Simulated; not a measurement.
Results of a calculation; reference values are marked as such.
Rf, 104 electrons, occupied as [Rn] 5f14 6d(up 1.25, down 0.75) 7s2 (fractional occupations, a model configuration). Level of theory: non-relativistic Kohn-Sham, TPSS, spin-polarised, spherical densities, point nucleus; meta-GGA in the generalised Kohn-Sham scheme; relativity is left out, which matters for an element this heavy (a radial shooting solver on a logarithmic mesh with Libxc functionals).

Radial electron density D(r) = 4 pi r^2 rho(r):

```
   r/bohr * D(r) (the largest magnitude, 198, reaches the edge; | marks zero)
 0.001771 |     *
 0.002095 |       *
 0.002458 |         *
 0.002885 |            *
 0.003386 |               *
 0.004005 |                   *
   0.0047 |                       *
 0.005515 |                           *
 0.006524 |                               *
 0.007656 |                                  *
 0.008985 |                                    *
  0.01054 |                                     *
  0.01247 |                                    *
  0.01464 |                                   *
  0.01718 |                                  *
  0.02032 |                                   *
  0.02384 |                                     *
  0.02798 |                                          *
  0.03284 |                                                *
  0.03884 |                                                    *
  0.04558 |                                                      *
  0.05349 |                                                    *
  0.06328 |                                                *
  0.07426 |                                               *
  0.08714 |                                                  *
   0.1023 |                                                     *
    0.121 |                                                     *
    0.142 |                                               *
   0.1666 |                                        *
   0.1971 |                                      *
   0.2313 |                                         *
   0.2714 |                                         *
   0.3185 |                                 *
   0.3767 |                     *
   0.4421 |               *
   0.5188 |               *
   0.6137 |                *
   0.7202 |              *
   0.8452 |          *
   0.9918 |      *
    1.173 |    *
    1.377 |   *
    1.616 |  *
    1.911 | *
    2.243 |*
    2.632 |*
    3.089 *
    3.654 *
    4.288 *
    5.032 *
    5.952 *
    6.985 *
    8.197 *
    9.619 *
    11.38 *
    13.35 *
```

D(r) has 5 maxima, at r = 0.0110, 0.0449, 0.111, 0.251, 0.599 bohr, and minima at 0.0183, 0.0725, 0.189, 0.471 bohr, inside which lie 1.89, 11.39, 31.58, 61.99 electrons.

Cost: the calculation behind this took 0.3 s of wall time on one thread (processor not recorded).
